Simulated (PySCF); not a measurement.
Isomers of C8H11P, from PBE0-D3(BJ)/def2-SVP geometry optimisation, gas phase in PySCF 2.14.0. One conformer each, no zero-point energy, no frequencies.

Problem. Which is lowest in electronic energy at this level?
A. `[CH2:1]=[CH:2][c:3]1[cH:4][pH:5][c:6]([CH3:7])[c:8]1[CH3:9]` with C1–C2–C3–C4 -28°: A = 2165, B = 1106, C = 749.4 MHz, dipole 1.21 D
B. `[CH3:1][CH2:2][c:3]1[cH:4][p:5][cH:6][cH:7][c:8]1[CH3:9]` with C1–C2–C3–C4 -90°: A = 2152, B = 1112, C = 786.1 MHz, dipole 2.43 D
C. `[CH2:1]=[CH:2][P:3]1[CH:4]=[CH:5][CH:6]([CH3:7])[CH:8]=[CH:9]1` with C1–C2–P3–C4 129°, C2–P3–C4–C5 120°, C4–C5–C6–C7 110°, C5–C6–C8–C9 16°, C2–P3–C9–C8 -120°: A = 3500, B = 841.4, C = 756.7 MHz, dipole 1.27 D
D. `[CH:1]#[C:2][CH2:3][P:4]1[CH2:5][CH2:6][CH:7]=[C:8]1[CH3:9]` with C2–C3–P4–C5 -165°, C3–P4–C5–C6 82°, P4–C5–C6–C7 20°, C5–C6–C7–C8 -15°, C3–P4–C8–C7 -90°: A = 2119, B = 1098, C = 870.2 MHz, dipole 1.65 D
E. `[CH3:1][C:2]1=[CH:3][P:4]1[C:5]1=[CH:6][CH2:7][CH2:8][CH2:9]1` with C3–P4–C5–C6 -159°, C2–C3–P4–C5 -95°, C5–C6–C7–C8 14°, C6–C7–C8–C9 -22°, C7–C8–C9–C5 22°: A = 2838, B = 857.5, C = 752.8 MHz, dipole 1.90 D

Solution. B. That is `c1(CC)c(ccpc1)C`, 29.0 kcal/mol below the next.

```csv
SMILES,mapped SMILES,E (Eh),relative (kcal/mol),relative (kJ/mol),dipole (D)
CCc1cpccc1C,[CH3:1][CH2:2][c:3]1[cH:4][p:5][cH:6][cH:7][c:8]1[CH3:9],-652.00864,0.0,0.0,2.43
C=Cc1c[pH]c(C)c1C,[CH2:1]=[CH:2][c:3]1[cH:4][pH:5][c:6]([CH3:7])[c:8]1[CH3:9],-651.96236,29.0,121.5,1.21
C=CP1C=CC(C)C=C1,[CH2:1]=[CH:2][P:3]1[CH:4]=[CH:5][CH:6]([CH3:7])[CH:8]=[CH:9]1,-651.94457,40.2,168.2,1.27
CC1=CP1C1=CCCC1,[CH3:1][C:2]1=[CH:3][P:4]1[C:5]1=[CH:6][CH2:7][CH2:8][CH2:9]1,-651.93129,48.5,203.1,1.90
C#CCP1CCC=C1C,[CH:1]#[C:2][CH2:3][P:4]1[CH2:5][CH2:6][CH:7]=[C:8]1[CH3:9],-651.92405,53.1,222.1,1.65
```

As drawn, the lowest has an aromatic ring, which the highest lacks; the highest has a C≡C bond and a C=C bond outside aromatic rings, which the lowest lacks.

Timing: 5 timed runs behind this (PBE0-D3(BJ)/def2-SVP geometry optimisation; inputs of 20 atoms) needed 81 s to 5.5 min of wall time each (median 2.7 min), on one thread of various AMD EPYC and Arm Neoverse processors (where recorded). Some hosts were shared with other jobs, which can slow a run.
